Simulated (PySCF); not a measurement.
Radon: a sound run and one with changed settings

Sound run: Rn⁺ [Xe] 4f14 5d10 6s2 6p5, Rn²⁺ [Xe] 4f14 5d10 6s2 6p4. Computed with PySCF 2.14 in def2-TZVP with the def2 core potential (60 electrons) (6s5p3d2f, 50 functions), with scalar relativity through the core potential. In the sound run the correlated levels freeze 5s2 5p6 5d10 outside the core potential. The sound run starts from symmetry-adapted Hartree-Fock orbitals and uses a fine grid where one is needed.

Changed run: all electrons correlated in a basis built for the valence shell.

```csv
species,method,sound run (hartree),changed run (hartree),converged
Rn⁺,MP2,-287.24900,-287.75927,yes
Rn²⁺,MP2,-286.53201,-287.03564,yes
```

Ionisation energy of Rn⁺:

| method | sound run (eV) | changed run (eV) |
| --- | --- | --- |
| UHF | 18.842 | 18.842 |
| MP2 | 19.510 | 19.691 |
| SCS-MP2 | 19.514 | 19.633 |

A valence basis has no tight correlating functions, so it recovers only part of the core correlation, and not evenly between atom and ion.

For comparison, NIST gives 18.99 ± 0.06 eV between the lowest levels.

Timing: 12 of the runs behind this (PySCF) needed 0.04 to 2.3 s of wall time each (median 0.68 s), on one thread of Arm Neoverse V1. The hosts were shared, so the times are rough. Work shared with other runs, such as the integrals, isn't counted.
